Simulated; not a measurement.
Results of a calculation; reference values are marked as such.
Exchange energies: the exact (Fock) value of the Kohn-Sham orbitals and density-functional approximations, as 100 (|E| - |E exact|)/|E exact|, negative where the magnitude is too small. Species: Lr+ [Rn] 5f14 7s2; Cf5+ [Rn] 5f7. Code: a radial shooting solver on a logarithmic mesh with Libxc functionals. Model: non-relativistic Kohn-Sham, LDA (Slater exchange, Perdew-Wang correlation), spin-polarised, spherical densities, point nucleus. Every spin shell is full or empty, so the densities are truly spherical. Functionals are evaluated on that one density, not self-consistently.

functional            Lr+      Cf5+
exact (hartree)  -519.504  -476.427
LDA                 -3.35     -3.49
revPBE              -0.22     -0.27
RPBE                -0.20     -0.25
PW91                +0.07     +0.02
PW86                -0.43     -0.47
OPTX                +2.23     +2.11
WC                  -0.52     -0.59
G96                 +0.51     +0.46
EV93                -0.53     -0.57
APBE                +0.23     +0.19
TPSS                -0.45     -0.49
revTPSS             -0.85     -0.90
Tao-Mo              -0.79     -0.84

Cost: of two timed runs behind this, the shorter took 0.46 s of wall time and the longer 0.51 s, on one thread (processor not recorded).
